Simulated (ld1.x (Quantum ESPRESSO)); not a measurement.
Rn (Z = 86): excitation energies, all-electron against TM

ld1.x (Quantum ESPRESSO) 7.5 input, shortened:

```
&input
   title='Rn', zed=86., rel=1, dft='PZ', iswitch=3,
   config='[Xe] 4f14 5d10 6s2 6p6'
 /
 &inputp
   pseudotype=2, tm=.true., lloc=0,
   nlcc=.false.
 /
2
6P  2  1   6.00   0.00  3.20  3.20  0.0
6S  1  0   2.00   0.00  1.75  1.75  0.0
 &test
   configts(1)='6s2 6p6'
 /
```

Energies are relative to the spin-unpolarised reference configuration 6s2 6p6; without spin polarisation the order of configurations can differ from experiment. Spin-polarised rows fill each open shell by Hund’s rule, majority spin first.

```csv
valence configuration,charge,ΔE all-electron (eV),error AE − PS (meV)
6s2 6p5,+1,11.946,-2.4
6s2 6p4,+2,32.562,-9.4
6s2 6p3,+3,62.556,-43
6s2 6p5.5,+0.5,4.940,-1.5
6s2 6p2,+4,102.505,-139
6s2 6p4 (spin-polarised),+2,31.992,+120
```

**Question.** What are ΔE and the potential's error for 6s2 6p5 (spin-polarised)?

**Answer.** ΔE = 11.821 eV all-electron; the error (AE − PS) is +22 meV.

**Question.** What are ΔE and the potential's error for 6s1 6p6?

**Answer.** ΔE = 27.033 eV all-electron; the error (AE − PS) is +48 meV.

Levels in the configuration 6s2 6p2:

| level | all-electron (eV) | pseudo (eV) |
| --- | --- | --- |
| 6s | -62.368 | -62.333 |
| 6p | -45.119 | -45.237 |

Timing: the run behind this took 3 s on one thread (processor not recorded).
